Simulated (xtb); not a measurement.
Here is a job for xtb.
```
$ xtb mol.xyz --gfn 2 --gbsa water --json

# file mol.xyz
11

Si     1.46950070     0.67524300    -0.00431472
C      0.24995850    -0.77336248    -0.14074454
Si    -1.58286457    -0.32449931     0.06814671
H      2.83970087     0.18299439    -0.18517777
H      1.18101404     1.66895244    -1.04054280
H      1.35867644     1.29737643     1.31671504
H      0.51380546    -1.52489859     0.60468436
H      0.38453397    -1.25453083    -1.11051382
H     -1.98252766     0.63279647    -0.96544211
H     -1.80486526     0.26122046     1.39181573
H     -2.40299462    -1.53414758    -0.06071914
```

What does this run give for the total energy, HOMO-LUMO gap, dipole moment, partial charges in atom order?


```json
{
  "total_energy": "-9.6630 Eh",
  "HOMO-LUMO gap": "5.56 eV",
  "dipole_moment": "0.45 D",
  "partial_charges_in_atom_order": "Si1 0.45, C2 -0.25, Si3 0.45, H4 -0.11, H5 -0.12, H6 -0.12, H7 0.02, H8 0.02, H9 -0.12, H10 -0.12, H11 -0.11"
}
```
